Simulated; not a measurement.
Results of a calculation; reference values are marked as such.
Po III, 82 electrons, occupied as [Xe] 4f14 5d10 6s1.5 6p2 6d0.5 (fractional occupations, a model configuration). Level of theory: scalar-relativistic Kohn-Sham, r2SCAN, spin-polarised, spherical densities, finite nucleus; open shells are filled with parallel spins first (spin-orbit coupling, left out, can overturn this in heavy ions); meta-GGA in the generalised Kohn-Sham scheme; Fermi nuclear charge, rms radius 5.5628 fm (a radial shooting solver on a logarithmic mesh with Libxc functionals).

Local quantities along the radius. ELF = 1/(1 + alpha^2) is the electron localisation function; alpha = (tau - tau_W)/tau_unif compares the Pauli kinetic energy density with that of the uniform gas (summed over spins); r v_xc is r times the local exchange-correlation potential of spin up (hartree bohr, multiplicative part alone); s = |grad rho|/(2 (3 pi^2)^(1/3) rho^(4/3)) is the reduced gradient. tau is taken from the large components.

r (bohr)	ELF	alpha	r v_xc	s
0.001531	0.999	0.02620	-0.2064	0.7568
0.002091	0.999	0.03125	-0.2497	0.6827
0.00288	0.998	0.03991	-0.3046	0.6367
0.003934	0.997	0.05493	-0.3682	0.6180
0.005418	0.993	0.08482	-0.4427	0.6250
0.007401	0.979	0.1475	-0.5235	0.6568
0.01011	0.919	0.2961	-0.6107	0.7067
0.01392	0.691	0.6689	-0.6280	0.7346
0.01902	0.383	1.269	-0.5787	0.6219
0.02599	0.374	1.294	-0.6989	0.3679
0.03579	0.636	0.7569	-0.9414	0.2842
0.04889	0.739	0.5939	-1.075	0.3885
0.0668	0.516	0.9678	-1.047	0.4773
0.09199	0.366	1.316	-1.028	0.2770
0.1257	0.659	0.7195	-1.461	0.2422
0.1731	0.613	0.7953	-1.436	0.4560
0.2364	0.289	1.567	-1.108	0.2995
0.323	0.653	0.7297	-1.748	0.1944
0.4448	0.644	0.7433	-1.687	0.4693
0.6077	0.312	1.486	-1.352	0.5171
0.8302	0.592	0.8306	-1.512	0.3575
1.143	0.620	0.7836	-1.402	0.6007
1.562	0.375	1.291	-1.189	0.8298
2.134	0.455	1.095	-1.175	0.9309
2.939	0.467	1.068	-0.9380	1.396
4.015	0.102	2.961	-0.5080	2.393
5.529	0.013	8.664	-0.3886	4.356
7.553	0.001	29.04	-0.2034	11.49
10.32	0.000	235.2	-0.05601	48.14

On this mesh the ELF has minima near r = 0.022, 0.092, 0.24, 0.61, 1.8 bohr, which separate the shells, and maxima near 0.049 (0.74), 0.15 (0.71), 0.38 (0.72), 0.97 (0.68), 2.5 (0.53).

Time and hardware: the calculation behind this took 0.35 s of wall time on one thread of Arm Neoverse N1. The host was shared with other jobs.
